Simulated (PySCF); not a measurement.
Choosing a molecule for a target property.

All species are isolated and taken at one optimised geometry, non-relativistic unless stated; the electronic structure was computed with PySCF and density fitting.

The conformers computed, where there is a choice (atom-mapped SMILES and torsion angles):
- `[CH3:1][O:2][C:3](=[O:4])[c:5]1[n:6][c:7]([F:8])[n:9][o:10]1`: C1–O2–C3–O4 0°, O2–C3–C5–N6 0°
- `[NH2:1][Si:2]([OH:3])([O:4][SiH3:5])[O:6][SiH3:7]`: N1–Si2–O4–Si5 -165°, N1–Si2–O6–Si7 139°, H–N1–Si2–O3 -169°, H–N1–Si2–O3 57°, H–O3–Si2–N1 59°
- `[CH:1]#[C:2][CH2:3][C:4]([Cl:5])([Cl:6])[Cl:7]`: C2–C3–C4–Cl5 180°
- `[CH2:1]=[CH:2]/[CH:3]=[CH:4]\[S@@:5]([CH3:6])=[O:7]`: C1–C2–C3–C4 -176°, C3–C4–S5–C6 89°

The conformers of `FC(F)[C@H]1C=CC[SiH2]1` and `O=[S@]1C=CCCC1` aren't listed.

(1) Wanted: lowest singlet excitation below 5.05 eV (TDDFT CAM-B3LYP/def2-SVPD) and static isotropic polarisability below 84 au (CAM-B3LYP/def2-SVPD), at GFN2-xTB geometries. Which candidate meets both?
A. `C=C/C=C\[S@@](C)=O`
B. `C#CCC(Cl)(Cl)Cl`
C. `[SiH3]O[Si](O)(O[SiH3])N`
D. `FC(F)[C@H]1C=CC[SiH2]1`
E. `O=[S@]1C=CCCC1`
F. `COC(=O)C1=NC(F)=NO1`

(2) Wanted: HOMO energy below -10 eV (CAM-B3LYP/def2-SVPD) and HOMO–LUMO gap below 9.8 eV (CAM-B3LYP/def2-SVPD), at GFN2-xTB geometries. Which candidate meets both?
A. `O=[S@]1C=CCCC1`
B. `N[Si](O)(O[SiH3])O[SiH3]`
C. `FC(F)[C@H]1C=CC[SiH2]1`
D. `COC(=O)c1nc(F)no1`

Results:

(1) F. Computed values:
| species | lowest singlet excitation | static isotropic polarisability |
| --- | --- | --- |
| C=C/C=C\[S@@](C)=O | 4.70 eV | 91.9 au |
| COC(=O)C1=NC(F)=NO1 | 4.98 eV | 69.8 au |
| O=[S@]1C=CCCC1 | 5.13 eV | 80.0 au |
| C#CCC(Cl)(Cl)Cl | 6.39 eV | 85.7 au |
| [SiH3]O[Si](O)(O[SiH3])N | 6.71 eV | 89.0 au |
| FC(F)[C@H]1C=CC[SiH2]1 | 6.98 eV | 82.1 au |

(2) D. Computed values:
| species | HOMO energy | HOMO–LUMO gap |
| --- | --- | --- |
| COC(=O)c1nc(F)no1 | -10.47 eV | 8.94 eV |
| N[Si](O)(O[SiH3])O[SiH3] | -9.23 eV | 9.71 eV |
| FC(F)[C@H]1C=CC[SiH2]1 | -8.89 eV | 9.93 eV |
| O=[S@]1C=CCCC1 | -7.96 eV | 8.45 eV |

Run times: 6 timed runs behind this (TDDFT CAM-B3LYP/def2-SVPD; inputs of 10 to 16 atoms) took 50 s to 1.7 min of wall time each (median 59 s), on one thread of Arm Neoverse V1 (where recorded). Some hosts were shared with other jobs, which can slow a run.
